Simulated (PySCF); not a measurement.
Löwdin shares of the frontier orbitals

Compound: cis-Ti(NCMe)2F4, C4H6F4N2Ti (singlet state).
Cartesian coordinates in Å at the PBE0-D3(BJ)/def2-SVP level; atoms count from 1:
```xyz
17
C4H6F4N2Ti angstrom
Ti    -1.192   -0.299   -1.540
N     -1.484   -0.281    0.838
C     -1.819   -0.292    1.940
C     -2.248   -0.317    3.324
H     -3.346   -0.291    3.370
H     -1.847    0.556    3.859
H     -1.891   -1.235    3.812
F     -0.861   -0.294   -3.249
N      1.139    0.197   -1.316
C      2.271    0.407   -1.362
C      3.692    0.680   -1.435
H      3.985    0.830   -2.484
H      4.260   -0.165   -1.023
H      3.931    1.589   -0.865
F     -2.895   -0.659   -1.562
F     -1.211    1.435   -1.183
F     -0.512   -1.863   -1.063
```

The calculation used TDDFT CAM-B3LYP/def2-SVPD, vertical, gas phase, core orbitals frozen in the response in PySCF. The geometry optimisation had not met its thresholds, so the values belong to a structure short of the stationary point.

Kohn–Sham orbitals with the atoms that hold most of them (Löwdin shares over 4%, at most four atoms; ? is withheld):

```json
{"orbital": "HOMO-3", "ε (eV)": "-11.60", "atoms": "F16 34%, F17 30%, N9 11%, N2 10%"}
{"orbital": "HOMO-2", "ε (eV)": "-11.58", "atoms": "N2 18%, N9 18%, C10 12%, C3 11%"}
{"orbital": "HOMO-1", "ε (eV)": "-11.45", "atoms": "F17 17%, N2 15%, F16 14%, N9 13%"}
{"orbital": "HOMO", "ε (eV)": "-11.40", "atoms": "?"}
{"orbital": "LUMO", "ε (eV)": "-0.56", "atoms": "?"}
{"orbital": "LUMO+1", "ε (eV)": "-0.10", "atoms": "Ti1 77%, F16 6%, F17 6%"}
{"orbital": "LUMO+2", "ε (eV)": "0.32", "atoms": "Ti1 75%, F17 8%, F16 8%"}
```

**Question.** Which atoms hold the HOMO, and with what shares?

**Answer.** F17 (bonded to Ti) 16%; N9 (bonded to C and Ti) 16%; N2 (bonded to C and Ti) 14%; F16 (bonded to Ti) 13%. By element: nitrogen 30%, fluorine 29% or more.

**Question.** Give the leading atoms of the LUMO.

**Answer.** Ti1 (bonded to 4 F and 2 N) 73%; F8 (bonded to Ti) 7%; F15 (bonded to Ti) 7%. By element: titanium 73%, fluorine 14% or more.

**Question.** The HOMO–LUMO gap is 10.84 eV. Where does the response calculation put the lowest singlet, and from which orbitals?

**Answer.** S1 is at 6.70 eV (f = 0.0000), 4.14 eV below the gap, made of HOMO→LUMO (58%), HOMO-7→LUMO (38%). Without the coupling terms of the response equations the lowest excitation would equal the gap.

For S1 the Löwdin share of titanium is at most 13% in HOMO and 73% in LUMO.

Next come S2 at 6.79 eV (f 0.0007), HOMO-1→LUMO (58%), HOMO-6→LUMO (27%); S3 at 6.79 eV (f 0.0003), HOMO-4→LUMO (77%), HOMO-2→LUMO (12%); S4 at 6.82 eV (f 0.0003), HOMO-3→LUMO (72%), HOMO-5→LUMO (15%); S5 at 7.03 eV (f 0.0002), HOMO-3→LUMO+1 (33%), HOMO-1→LUMO+1 (25%), HOMO-6→LUMO+1 (15%).

Orbitals of the list HOMO-3 to LUMO+2 that lie within 0.01 eV of each other are written together with a slash and their weights summed (≥ marks a lower bound); for degenerate orbitals outside that list single weights are arbitrary.

On 2 threads, Intel Xeon 6975P-C (x86_64), on a shared host, this took 84 s wall, 3.1 min CPU (grids of density and orbitals included) and 2.0 GiB of memory at its peak.
